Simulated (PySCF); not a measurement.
Cards and structures have been mixed up. Pair them.

Structures:
1. `[Cl][Al-]([Cl])([Cl])[Cl]`
2. `C=[CH][Cu]<-[N]#CC`
3. `C(/CF)=C/CCC(F)(F)F`
4. `CC(=O)C1CCCCC1`

Card P (geometry PBE0-D3(BJ)/def2-SVP):
* Rotational constants A, B, C: 1.167, 1.160, 1.159 GHz
* Point group: Td
* Core binding energies (ΔSCF SCAN, pcX-2 on the ionised atom, pcseg-1 elsewhere, spin-free X2C, 2p3/2 from a spin–orbit splitting computed afterwards within the 2p shell): Cl2p3/2 201.3 (×4), Al1s 1564.1, Cl1s 2823.9 (×4) eV
* Isotropic shieldings of nuclei other than C and H, by class (GIAO CAM-B3LYP/pcSseg-2): 443 (1 Al), 938 (4 Cl) ppm

Card Q (geometry PBE0-D3(BJ)/def2-SVP):
* Rotational constants A, B, C: 2.479, 1.364, 1.121 GHz
* Static isotropic polarisability (B3LYP/def2-SVPD): 94.6 au
* Strongest line among the 10 lowest singlet transitions (TDDFT B3LYP/def2-SVPD): S5 at 6.93 eV (179 nm, f = 0.035)
* Core binding energies (ΔSCF SCAN, pcX-2 on the ionised atom, pcseg-1 elsewhere, spin-free X2C): C1s 290.4, C1s 290.5 (×2), C1s 290.6, C1s 290.6 (×2), C1s 290.9, C1s 293.0, O1s 537.3 eV
* Lowest singlet excitation (TDDFT B3LYP/def2-SVPD): 4.34 eV (286 nm, f = 0.000)
* Lowest triplet excitation (Tamm–Dancoff) (TDA B3LYP/def2-SVPD): 3.80 eV

Card R (geometry PBE0-D3(BJ)/def2-SVP):
* Rotational constants A, B, C: 28.021, 0.846, 0.825 GHz
* Static isotropic polarisability (B3LYP/def2-SVPD): 89.6 au
* Lowest triplet excitation (Tamm–Dancoff) (TDA B3LYP/def2-SVPD): 3.32 eV
* HOMO energy (B3LYP/def2-SVPD): -5.41 eV
* 13C chemical shifts (computed TMS as zero) by class (GIAO B3LYP/pcSseg-1 (pcSseg-2 on Cu)): 161.1 (1 C), 138.4 (1 C), 112.1 (1 C), 0.9 (1 C) ppm
* Dipole moment (B3LYP/def2-SVPD): 9.35 D

Card S (geometry PBE0-D3(BJ)/def2-SVP):
- Rotational constants A, B, C: 2.283, 0.717, 0.643 GHz
- Static isotropic polarisability (B3LYP/def2-SVPD): 76.9 au
- Lowest triplet excitation (Tamm–Dancoff) (TDA B3LYP/def2-SVPD): 4.30 eV
- Lowest singlet excitation (TDDFT B3LYP/def2-SVPD): 6.72 eV (184 nm, f = 0.172)
- Point group: C1
- 13C chemical shifts (computed TMS as zero) by class (GIAO CAM-B3LYP/pcSseg-1): 144.3 (1 C), 137.1 (1 C), 133.9 (1 C), 81.1 (1 C), 36.1 (1 C), 23.9 (1 C) ppm

Each SMILES stands for a single optimised conformer of the isolated species, non-relativistic unless stated; the electronic structure was computed with PySCF and density fitting. NMR classes are plain means over equivalent atoms (diastereotopic ones count apart unless rotation or inversion swaps them), as if these changed places fast.

**Question.** Which card belongs to which structure?

**Answer.** P = 1, Q = 4, R = 2, S = 3. What ties each card to its structure:
- 1 (card P), [AlCl4]-, monoisotopic mass 166.9 u, 5 heavy atoms: core lines of Al and Cl; point group Td; a spherical top (constants that symmetry makes equal differ by optimisation noise) with C = 1.159 GHz, the highest such constant on the cards.
- 2 (card R), C4H6CuN, monoisotopic mass 131.0 u, 6 heavy atoms: 4 C in 4 classes; the least shielded carbon (161.1 ppm) is a carbon bonded to C, Cu and H; a nearly prolate symmetric top with C = 0.825 GHz; polarisability 89.6 au for 66 electrons; dipole 9.35 D.
- 3 (card S), C6H8F4, monoisotopic mass 156.1 u, 10 heavy atoms: 6 C in 6 classes; the least shielded carbon (144.3 ppm) is an alkene CH carbon; an asymmetric top with C = 0.643 GHz, the lowest such constant on the cards; polarisability 76.9 au for 80 electrons, the smallest shown.
- 4 (card Q), C8H14O, monoisotopic mass 126.1 u, 9 heavy atoms: core lines of C and O; an asymmetric top with C = 1.121 GHz; polarisability 94.6 au for 70 electrons, the largest shown.

Time and hardware: 12 timed runs behind this (inputs of 5 to 23 atoms) took 10 s to 5.4 min of wall time each (median 83 s), on one thread of various Arm Neoverse processors (where recorded). Among them: B3LYP/pcSseg-1 Cu:pcSseg-2 NMR shielding (12 atoms), 20 s; CAM-B3LYP/pcSseg-2 NMR shielding (5 atoms), 22 s; CAM-B3LYP/pcSseg-1 NMR shielding (18 atoms), 81 s; PBE0-D3(BJ)/def2-SVP geometry optimisation (4 runs, 5 to 23 atoms), 27 s to 5.4 min each; TDDFT B3LYP/def2-SVPD (3 runs, 12 to 23 atoms), 36 s to 4.2 min each. Each time covers all that its run computed. Some hosts were shared with other jobs.
